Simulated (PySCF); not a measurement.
Structure problem from calculated spectra and properties.

Formula: C7H8FPS.

| Property | Result |
| --- | --- |
| UV, strongest line | among the 10 lowest singlet transitions: S6 at 5.91 eV (210 nm, f = 0.086) [TDDFT CAM-B3LYP/def2-SVPD] |
| Polarisability | 132.1 au [CAM-B3LYP/def2-SVPD] |
| Valence photoelectron | vertical ionisation energy: 8.31 eV [ΔSCF CAM-B3LYP/def2-SVPD] |
| Rotational structure | rotational constants A, B, C: 1.101, 1.011, 0.562 GHz [PBE0-D3(BJ)/def2-SVP] |
| Dipole | 5.40 D [CAM-B3LYP/def2-SVPD] |
| 13C NMR | chemical shifts (computed TMS as zero) by class: 174.1 (1 C), 147.7 (1 C), 133.7 (1 C), 129.7 (1 C), 126.7 (1 C), 123.1 (1 C), 17.2 (1 C) ppm [GIAO PBE0/pcSseg-1] |
| UV, first state | lowest singlet excitation: 3.62 eV (343 nm, f = 0.057) [TDDFT CAM-B3LYP/def2-SVPD] |
| 1H NMR | chemical shifts (computed TMS as zero) by class: 7.68 (1 H), 6.62 (1 H), 6.60 (1 H), 5.89 (1 H), 5.55 (1 H), 1.97 (3 H) ppm [GIAO PBE0/pcSseg-1] |

The electronic properties come from PySCF, for the isolated species, density fitting. Levels stand in brackets. NMR shifts are as computed; neighbouring signals can stand in another order in a measured spectrum. One conformer (not necessarily the lowest) at the PBE0-D3(BJ)/def2-SVP geometry, without solvent, vibrations or thermal averaging. NMR values are class means; diastereotopic atoms form classes of their own.

Problem. Give a SMILES that accounts for the data.

Solution. Numbering: `[CH2:1]=[CH:2][C:3]1=[C:4]([CH3:5])[CH:6]=[C:7]([F:8])[P@H:9]1=[S:10]`. 7 carbons fall into 7 classes; from least to most shielded: vinylic C–F carbon [C7] (174.1 ppm), fully substituted alkene carbon [C4] (147.7 ppm), alkene CH carbon [C2] (133.7 ppm), fully substituted alkene carbon [C3] (129.7 ppm), terminal =CH2 carbon [C1] (126.7 ppm), alkene CH carbon [C6] (123.1 ppm), allylic carbon [C5] (17.2 ppm). Hydrogen classes from least to most shielded: 1 H on a phosphorus bonded to 2 C, S and H, P9 (7.68 ppm), 1 H on an alkene CH carbon, C2 (6.62 ppm), 1 H on a terminal =CH2 carbon, C1 (6.60 ppm), 1 H on an alkene CH carbon, C6 (5.89 ppm), 1 H on a terminal =CH2 carbon, C1 (5.55 ppm), 3 H on an allylic carbon, C5 (1.97 ppm, a mean of values up to 0.6 ppm apart in this geometry). S1 is mainly HOMO→LUMO (weight 0.84); the largest Löwdin shares of the orbital it empties are 0.17 on a fully substituted alkene carbon, 0.16 on the terminal =CH2 carbon, 0.14 on a fully substituted alkene carbon and 0.12 on the vinylic C–F carbon, of the orbital it fills 0.18 on a fully substituted alkene carbon, 0.16 on the vinylic C–F carbon, 0.12 on an alkene CH carbon and 0.12 on a fully substituted alkene carbon. The optimised geometry has point group C1 and is an asymmetric top. Structure: `C=CC1=C(C)C=C(F)[P@H]1=S`. The assignments are read from this structure; whether some other isomer fits the data as well wasn't checked. The mirror image fits equally.

Conformer computed: `[CH2:1]=[CH:2][C:3]1=[C:4]([CH3:5])[CH:6]=[C:7]([F:8])[P@H:9]1=[S:10]`: C1–C2–C3–C4 -178°.

Wall time of the runs with 18 atoms in the input: PBE0/pcSseg-1 NMR shielding, 50 s; PBE0-D3(BJ)/def2-SVP geometry optimisation, 2.5 min; TDDFT CAM-B3LYP/def2-SVPD, 9.8 min. They ran on one thread of Intel Xeon Platinum 8488C. Each time covers all that its run computed. The hosts were shared with other jobs, which can slow a run.
